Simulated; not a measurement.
The numbers below are computed, except where a source is named.
Numerical settings for the protactinium ion Pa+, [Rn] 5f2 7s2. Level of theory: scalar-relativistic Kohn-Sham, PBEsol, spin-polarised, spherical densities, finite nucleus; open shells are filled with parallel spins first (spin-orbit coupling, left out, can overturn this in heavy ions); Fermi nuclear charge, rms radius 5.6995 fm (a radial shooting solver on a logarithmic mesh with Libxc functionals). The defaults (mesh step 0.008 in ln r, mesh end at 40 bohr or more with all orbitals vanishing there, Anderson mixing 0.5 over 9 steps, residual threshold near 1e-9 with the energy settled to 1e-9 hartree or 1e-11 of itself, here a cap of 57 iterations) give E = -27183.730 hartree and 7s at -9.661 eV in 15 iterations. Times are rough (one thread of a shared host). Changes against that run (0 stands for a change within the tolerance of the run):

setting,iterations,converged,E (mhartree),e(7s) (meV),CPU (s)
mesh step in ln r 0.005,15,yes,0,0,0.51
mesh step in ln r 0.05,15,yes,+0.48,-0.0164,0.07
mesh step in ln r 0.08,2,no,diverged,-,0.02
mesh end (bohr) 12,15,yes,+0.0249,+1.65,0.31
mesh end (bohr) 1,14,level above zero,+5.43e+05,+2.13e+06,0.27
residual threshold 0.1,10,yes,0,+0.117,0.25
residual threshold 0.001,10,yes,0,+0.117,0.25
mixing 0.05,19,yes,0,0,0.41
"linear mixing, mixing 0.8",57,no,0,0,1.1
"linear mixing, mixing 0.5",30,yes,0,0,0.52
mixing history 3,17,yes,0,0,0.34
iteration cap 2,2,no,+98.1,-3.63e+03,0.08

Settled on a wrong energy, with an occupied level pushed above zero by the early mesh end: mesh end (bohr) 1 (+543 hartree). Apart from these: no run marked as converged misses the energy by more than 1 mhartree. A mesh that ends early acts as a hard wall.

Hardware used for the timed runs behind this: one thread of Arm Neoverse V2. The machines were shared with other jobs.
